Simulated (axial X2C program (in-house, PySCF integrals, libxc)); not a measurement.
Spin–orbit effects down a group: molecules with S, PBE0

Computed with an in-house relativistic program for diatomic molecules, spin-free (one-electron X2C) or two-component (2c: spin–orbit coupling with atomic mean-field Coulomb and Gaunt terms, which also bring small scalar terms), in Dyall basis sets with cores contracted in-house; open shells are unrestricted.

Basis sets: At dyall-cv3z, Br dyall-cv3z, F dyall-av3z, S dyall-av3z.

| molecule | spin-free state | Re (Å) | ωe (cm⁻¹) | De (eV) | 2c state | Re 2c (Å) | ωe 2c (cm⁻¹) | De 2c (eV) |
| --- | --- | --- | --- | --- | --- | --- | --- | --- |
| SF | M_S = 1/2, Λ = 1 | 1.604 | 857.2 | 3.52 | Ω = 3/2 | 1.604 | 856.9 | 3.55 |
| SBr | M_S = 1/2, Λ = 1 | 2.123 | 475.5 | 2.64 | Ω = 3/2 | 2.122 | 476.5 | 2.60 |
| AtS | M_S = 1/2, Λ = 1 | 2.393 | 385.2 | 2.27 | Ω = 3/2 | 2.410 | 369.6 | 1.99 |

Work out the shifts from the spin-free to the two-component result.



```
molecule  2c state  ΔRe (Å)  Δωe (cm⁻¹)  ΔDe (eV)
      SF   Ω = 3/2    0.000        -0.3      0.03
     SBr   Ω = 3/2   -0.001         1.0     -0.04
     AtS   Ω = 3/2    0.017       -15.6     -0.28
```

Shifts of one unit in the last digit are rounding.

Each entry is the lowest single determinant of a limited PBE0 search at one distance. De goes to single-determinant-based atoms at the same level (for ions the charge split of lowest energy) and is withheld (n/a) where an atom does not fit its ground term or J level. Main or longest-lived isotopes. Some light 2c atoms are not at their ground J level, so De misses part of their lowering (0.04 eV or less). The functionals have no current term, which raises determinants with orbital currents.

Run times: 6 timed runs behind this (inputs of 2 atoms) took 1.8 to 12 s of wall time each (median 6.5 s), on one thread of Arm Neoverse V1 or Arm Neoverse V2 (where recorded). Some hosts were shared, so the times are rough.
